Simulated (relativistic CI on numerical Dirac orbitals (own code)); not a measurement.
# Ds LXXV: computed level list

Computed by Dirac-Coulomb-Breit CI, KLI orbitals optimised for each configuration, model QED, unscaled Slater integrals (own radial code, finite nucleus).

CI space (outside the closed core [Ar] 3d10): 4s2 4p6, 4s2 4p5 4d, 4s2 4p5 4f, 4s 4p6 4d, 4s 4p6 4f, 4s2 4p5 5s, 4p6 4d 4f, 4s2 4p5 5p, 4s2 4p5 5d, 4s 4p6 5s, 4s2 4p5 5f, 4s2 4p5 5g, 4s 4p6 5p, 4s2 4p5 6s, 4p6 4f 5s, 4s 4p6 5d, 4s2 4p5 6p, 4s 4p6 5f, 4s 4p6 5g, 4s2 4p5 6d, 4s2 4p5 6f, 4p6 4d2, 4p5 4d3, 4p5 4d2 4f, 4p5 4d2 5s, 4p5 4d2 5p, 4p6 4f2, 4p5 4d 4f2, 4p5 4f3, 4p5 4f2 5s, 4p5 4f2 5p, 4p6 4d 5s, 4p5 4d 4f 5s, 4p5 4d 5s2, 4p5 4d 5s 5p. Double excitations out of closed p, d and f shells are left out; levels of such configurations are missing from the list, as are those of other unlisted configurations, and high levels can miss mixing partners. These lack a partner that the ground configuration has and come out too high: 4s2 4p5 5d, 4s2 4p5 5f, 4s2 4p5 5g, 4s2 4p5 6s, 4s2 4p5 6p.

```csv
No.,Configuration,Term,J,E (10³ cm⁻¹),%,jj configuration (%)
1,4s2 4p6,1S,0,0.0,100,closed (100)
2,4s2 4p5 4d,3P°,0,2290.9,100,4p3/2^3 4d3/2 (100)
3,4s2 4p5 4d,3P°,1,2380.2,61,4p3/2^3 4d3/2 (99)
4,4s2 4p5 4d,3F°,3,2396.2,54,4p3/2^3 4d3/2 (100)
5,4s2 4p5 4d,3D°,2,2418.8,53,4p3/2^3 4d3/2 (100)
6,4s2 4p5 4d,3F°,4,3562.8,100,4p3/2^3 4d5/2 (100)
7,4s2 4p5 4d,1D°,2,3599.7,47,4p3/2^3 4d5/2 (100)
8,4s2 4p5 4d,3D°,3,3673.7,71,4p3/2^3 4d5/2 (100)
9,4s2 4p5 4d,1P°,1,3925.1,59,4p3/2^3 4d5/2 (99)
10,4s2 4p5 4f,3D,1,6304.8,100,4p3/2^3 4f5/2 (100)
11,4s2 4p5 4f,3G,4,6377.9,54,4p3/2^3 4f5/2 (100)
12,4s2 4p5 4f,3D,2,6390.4,53,4p3/2^3 4f5/2 (97)
13,4s2 4p5 4f,3F,3,6427.8,51,4p3/2^3 4f5/2 (100)
14,4s2 4p5 4f,3G,5,6734.5,100,4p3/2^3 4f7/2 (100)
15,4s2 4p5 4f,1F,3,6782.5,44,4p3/2^3 4f7/2 (100)
16,4s2 4p5 4f,3F,4,6832.2,71,4p3/2^3 4f7/2 (100)
17,4s2 4p5 4f,1D,2,6836.0,62,4p3/2^3 4f7/2 (97)
18,4s2 4p5 4d,3F°,2,9094.8,74,4p1/2 4p3/2^4 4d3/2 (100)
19,4s2 4p5 4d,3D°,1,9360.0,47,4p1/2 4p3/2^4 4d3/2 (100)
20,4s2 4p5 4d,3P°,2,10327.0,47,4p1/2 4p3/2^4 4d5/2 (100)
21,4s2 4p5 4d,3F°,3,10362.1,44,4p1/2 4p3/2^4 4d5/2 (100)
22,4s 4p6 4d,3D,1,11007.1,100,4s 4d3/2 (100)
23,4s 4p6 4d,3D,2,11059.9,66,4s 4d3/2 (99)
24,4s 4p6 4d,3D,3,12206.5,99,4s 4d5/2 (99)
25,4s 4p6 4d,1D,2,12324.1,66,4s 4d5/2 (99)
26,4s2 4p5 4f,3G,3,13094.7,73,4p1/2 4p3/2^4 4f5/2 (100)
27,4s2 4p5 4f,3F,2,13197.3,44,4p1/2 4p3/2^4 4f5/2 (99)
28,4s2 4p5 4f,3D,3,13505.8,53,4p1/2 4p3/2^4 4f7/2 (99)
29,4s2 4p5 4f,3G,4,13512.5,41,4p1/2 4p3/2^4 4f7/2 (100)
30,4s 4p6 4f,3F°,2,14997.7,100,4s 4f5/2 (100)
```

Energies count from the lowest computed level; ° marks odd parity. Filled j subshells are mostly left out of the jj labels.

The mean weight of the leading LS term, summed over parents, in these 30 levels is 68 %, and that of the leading jj configuration (from the same eigenvectors) 100 %, so jj coupling describes them better and the LS labels are nominal.

At this charge energies of transitions that change n are usually good to better than 1 %, and those within a shell (Δn = 0) to a few per cent.

LS names give the leading component of a level, which can be under half, so a name can repeat, a term be missing and a line seem to break the LS rules.

Cost: the calculation behind this took 6.7 s of wall time on one thread of Intel Xeon Platinum 8259CL (Skylake/Cascade Lake). The host was shared with other jobs, which can slow a run.
